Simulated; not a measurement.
Reaction (isomerisation): `CC1[SiH2]S1` → `CC[Si]S`

Gas-phase electronic energies from the program, PBE0-D4/def2-TZVP geometries. CBS: MP2 limit from def2 TZ/QZ plus the TZ coupled-cluster correction, frozen cores. This one scheme is used for every species. DFT in def2-TZVPP. B3LYP here is the variant with VWN-RPA as its local correlation; programs differ in this. HSE06 is defined as in plane-wave codes. Each species was taken in one conformer, which may not be the lowest.

Task: Is it downhill or uphill in electronic energy at CCSD(T)/CBS, and by how much? (Estimate.)

Result: the program gave: Uphill: ΔE = +0.20 eV.

Task: What do these levels give: r2SCAN-D4, B97M-V, PBE0-D4, B3LYP-D4, ωB97M-V, BLYP, r2SCAN, HSE06, LC-ωPBE, CCSD(T)/def2-SVP, MP2/CBS(def2), CCSD/CBS(def2)? (Best estimate.)

Result: The calculation gave: r2SCAN-D4 0.30, B97M-V 0.22, PBE0-D4 0.23, B3LYP-D4 0.09, ωB97M-V 0.11, BLYP 0.01, r2SCAN 0.30, HSE06 0.22, LC-ωPBE 0.35, CCSD(T)/def2-SVP 0.05, MP2/CBS(def2) 0.38, CCSD/CBS(def2) 0.16 eV.

Largest T1 diagnostic among the species: 0.013.

From PBE to PBE0 (25 % exact exchange), in def2-TZVPP and without D4, ΔE moves by +0.06 eV. Leaving LDA and LC-ωPBE aside and taking each functional with its dispersion term where it has one, the values, not all of them listed here, spread over 0.29 eV, from BLYP-D4 to PBE-QIDH. LDA lies +0.07 eV from PBE without D4.

Wall times of runs on species here (10 atoms): BLYP-D4/def2-TZVPP single point (2 runs), 3.1 to 3.9 s each; PBE0-D4/def2-TZVPP single point (2 runs), 4.4 to 6 s each; wB97M-V/def2-TZVPP single point (2 runs), 17 to 20 s each; PBE0-D4/def2-TZVP vibrational analysis (2 runs), 3.2 to 6.8 min each. They ran on 2 threads of Arm Neoverse V1 (where recorded). Some hosts were shared, and the program was a development build.
